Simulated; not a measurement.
Born–Oppenheimer molecular dynamics of H6O3Sn (10 atoms, charge 0, multiplicity 1). It starts at the highest image of a converged band. Of that band: Neighbouring images differ by up to 1.3 eV, so the band resolves the path poorly. A vibrational analysis at the climbing image gives one clearly imaginary mode, 1518i cm⁻¹: a first-order saddle point.

Theory: RKS BHLYP-D4/def2-SVP.

* ensemble: NVE (velocity Verlet)
* time step: 0.5 fs
* steps asked: 200
* starting velocities drawn for: 100 K
* seed: 4629

Frames 5 fs apart, positions in Å.

Velocities at 35.0 fs (Å/ps):

```
Sn 2.64 0.87 0.48
H -84.62 -25.90 40.43
O -2.36 -0.93 -3.38
H 1.77 3.58 -15.13
H -17.18 -6.24 13.07
O -0.48 3.54 4.34
H -6.67 9.73 -0.84
O -5.94 -8.10 -8.16
H -2.20 8.30 -27.18
H -63.02 -5.05 47.80
```

```xyz
10
Properties=species:S:1:pos:R:3 time_fs=35.0 energy_less_start_eV=-1.037 T=1103
Sn 0.243 0.257 -0.177
H -2.045 0.150 2.551
O 1.849 -0.048 -1.184
H 2.041 -0.961 -1.312
H -1.061 1.208 -0.769
O -0.372 -1.576 0.064
H -1.258 -1.813 0.382
O 1.095 1.260 1.221
H 2.037 1.126 1.009
H -1.411 0.551 2.635
10
Properties=species:S:1:pos:R:3 time_fs=40.0 energy_less_start_eV=-0.883 T=955
Sn 0.254 0.261 -0.176
H -2.389 0.070 2.761
O 1.843 -0.052 -1.206
H 2.055 -0.976 -1.405
H -1.101 1.154 -0.709
O -0.375 -1.562 0.089
H -1.255 -1.730 0.370
O 1.076 1.224 1.189
H 1.988 1.204 0.941
H -1.800 0.478 2.864
10
Properties=species:S:1:pos:R:3 time_fs=45.0 energy_less_start_eV=-0.889 T=960
Sn 0.260 0.263 -0.178
H -2.765 -0.036 2.958
O 1.849 -0.061 -1.239
H 2.037 -0.953 -1.504
H -1.094 1.099 -0.692
O -0.374 -1.556 0.116
H -1.297 -1.630 0.381
O 1.074 1.206 1.188
H 2.013 1.328 0.977
H -2.149 0.433 3.100
10
Properties=species:S:1:pos:R:3 time_fs=50.0 energy_less_start_eV=-1.046 T=1110
Sn 0.262 0.263 -0.185
H -3.101 -0.114 3.160
O 1.861 -0.067 -1.278
H 1.988 -0.952 -1.607
H -1.112 1.109 -0.747
O -0.375 -1.556 0.149
H -1.306 -1.534 0.390
O 1.096 1.212 1.222
H 2.009 1.453 1.095
H -2.532 0.360 3.327
10
Properties=species:S:1:pos:R:3 time_fs=55.0 energy_less_start_eV=-1.049 T=1115
Sn 0.264 0.261 -0.196
H -3.434 -0.187 3.365
O 1.871 -0.070 -1.320
H 1.902 -0.958 -1.707
H -1.079 1.136 -0.822
O -0.379 -1.557 0.186
H -1.295 -1.501 0.404
O 1.125 1.231 1.278
H 2.020 1.538 1.204
H -2.916 0.281 3.548
10
Properties=species:S:1:pos:R:3 time_fs=60.0 energy_less_start_eV=-0.990 T=1058
Sn 0.267 0.259 -0.207
H -3.800 -0.291 3.555
O 1.872 -0.073 -1.361
H 1.808 -0.916 -1.780
H -0.977 1.155 -0.882
O -0.382 -1.554 0.227
H -1.332 -1.539 0.444
O 1.143 1.250 1.339
H 2.053 1.572 1.248
H -3.264 0.234 3.781
10
Properties=species:S:1:pos:R:3 time_fs=65.0 energy_less_start_eV=-0.959 T=1027
Sn 0.275 0.258 -0.217
H -4.137 -0.367 3.756
O 1.858 -0.074 -1.395
H 1.734 -0.908 -1.873
H -0.909 1.217 -0.953
O -0.388 -1.544 0.269
H -1.302 -1.616 0.482
O 1.147 1.259 1.387
H 2.037 1.529 1.219
H -3.640 0.159 4.002
10
Properties=species:S:1:pos:R:3 time_fs=70.0 energy_less_start_eV=-0.914 T=984
Sn 0.287 0.259 -0.224
H -4.467 -0.433 3.964
O 1.831 -0.076 -1.423
H 1.705 -0.861 -1.948
H -0.862 1.282 -1.007
O -0.388 -1.527 0.309
H -1.309 -1.677 0.537
O 1.133 1.252 1.414
H 2.044 1.453 1.144
H -4.023 0.074 4.216
10
Properties=species:S:1:pos:R:3 time_fs=75.0 energy_less_start_eV=-0.955 T=1024
Sn 0.300 0.261 -0.229
H -4.829 -0.536 4.153
O 1.796 -0.079 -1.445
H 1.702 -0.830 -2.022
H -0.792 1.290 -1.004
O -0.383 -1.504 0.346
H -1.296 -1.678 0.588
O 1.107 1.229 1.411
H 2.008 1.361 1.114
H -4.374 0.024 4.448
10
Properties=species:S:1:pos:R:3 time_fs=80.0 energy_less_start_eV=-1.052 T=1117
Sn 0.314 0.264 -0.231
H -5.169 -0.613 4.355
O 1.762 -0.081 -1.465
H 1.705 -0.819 -2.086
H -0.774 1.292 -0.989
O -0.372 -1.477 0.380
H -1.268 -1.603 0.631
O 1.073 1.191 1.380
H 2.001 1.302 1.174
H -4.746 -0.050 4.667
10
Properties=species:S:1:pos:R:3 time_fs=85.0 energy_less_start_eV=-1.067 T=1133
Sn 0.326 0.267 -0.230
H -5.499 -0.673 4.567
O 1.736 -0.085 -1.489
H 1.692 -0.797 -2.098
H -0.831 1.307 -0.976
O -0.356 -1.448 0.408
H -1.288 -1.482 0.686
O 1.040 1.144 1.332
H 2.003 1.272 1.324
H -5.128 -0.141 4.876
10
Properties=species:S:1:pos:R:3 time_fs=90.0 energy_less_start_eV=-0.981 T=1049
Sn 0.336 0.271 -0.230
H -5.856 -0.773 4.756
O 1.722 -0.087 -1.516
H 1.652 -0.835 -2.119
H -0.873 1.264 -0.916
O -0.345 -1.423 0.436
H -1.240 -1.346 0.727
O 1.019 1.103 1.289
H 1.926 1.229 1.495
H -5.482 -0.193 5.107
```

Of the whole run (100 fs, mean temperature of the second half 1050 K): The conserved energy stayed within 0.11 meV per atom of its start (net change 0.057 meV per atom), so the integration is sound. The system heated up, since it started high on the potential surface and ran downhill. A run of 0.1 ps of so small a system gives no equilibrium averages. The orbitals stay closed-shell, which can raise the energy where a bond breaks towards radicals; this wasn't checked here.

The run took 8.9 min on 2 threads of Arm Neoverse V1 (shared host), peak memory 0.21 GiB.
